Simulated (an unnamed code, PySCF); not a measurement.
Reaction R1 + R2 → P1, each structure at its B3LYP-D3(BJ)/def2-TZVP stationary point, reached from a drawn start (curvature not checked).
R1, MoO3 (SMILES [O]=[Mo](=[O])=[O]) (charge 0, multiplicity 1):
| atom | x (Å) | y (Å) | z (Å) |
|---|---|---|---|
| O | -0.6609 | 1.4754 | -0.1443 |
| Mo | -0.0058 | -0.0002 | 0.4066 |
| O | 1.6109 | -0.1635 | -0.1127 |
| O | -0.9442 | -1.3117 | -0.1497 |
R2: ClNa (SMILES [Na][Cl]), charge 0, multiplicity 1.
P1, ClMoNaO3 (SMILES [Na+].[O]=[Mo](=[O])([O-])[Cl]) (charge 0, multiplicity 1):
```csv
atom,x (Å),y (Å),z (Å)
Mo,0.0000,-0.4772,0.0946
O,1.3531,0.6294,0.0513
O,-1.3531,0.6294,0.0513
O,0.0000,-1.3613,1.5468
Cl,0.0000,-1.8608,-1.7439
Na,0.0000,2.4405,-0.0002
```

P less R. No zero-point or thermal terms; no spin–orbit coupling. One arrangement of each flexible species, with no search for the lowest. No counterpoise correction.

Correlated levels freeze the cores.

Programs: unnamed code (Gaussian orbitals); PySCF for the D3/D4 terms. Each number belongs to the level named beside it. Elements past Kr take the def2 small-core potentials, without spin–orbit coupling.

```tsv
level	reaction energy (eV)
HF/def2-TZVPPD	-3.790
SVWN5/def2-TZVPPD	-4.114
r2SCAN-D4/def2-TZVPPD	-3.881
B97M-V/def2-TZVPPD	-3.800
B2PLYP-D4/def2-TZVPPD	-3.573
MP2/def2-SVPD	-3.345
MP2/def2-TZVPPD	-3.448
MP2/def2-QZVPPD	?
CCSD(T)/def2-SVPD	?
```

Q: What belongs in the gaps?

A: 
- MP2/def2-QZVPPD, reaction energy (eV): -3.477
- CCSD(T)/def2-SVPD, reaction energy (eV): -3.557

The unnamed code is a quantum-chemistry and plane-wave program.
